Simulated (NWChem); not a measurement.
System: GaH4OF; SMILES of its parts O.[F][GaH2]

NWChem input:

```
start job
memory heap 200 mb stack 900 mb global 1100 mb
geometry units angstroms noautoz
  Ga     0.409812    -0.299634     0.027843
  H      0.968142    -0.697495     1.438230
  H      1.098034    -0.352081    -1.389524
  F     -1.404286    -0.368191    -0.072783
  O     -0.117892     1.799628     0.183797
  H     -1.047579     1.473104     0.126949
  H      0.055638     2.255386    -0.657617
end
basis spherical
  * library 6-31g*
end
dft
  xc xpbe96 cpbe96
  iterations 150
  mulliken
end
task dft energy
```

Coordinates come from a B3LYP/6-31G* (spherical d) optimisation.

**Question.** Predict the main results of this run. (PBE/6-31G* (spherical d).) Quantities: energy (Ha); highest occupied level (eV); orbital gap (eV); dipole (D).

**Answer.** 
```yaml
energy (Ha): -2101.60
highest occupied level (eV): -6.76
orbital gap (eV): 5.80
dipole (D): 2.81
```
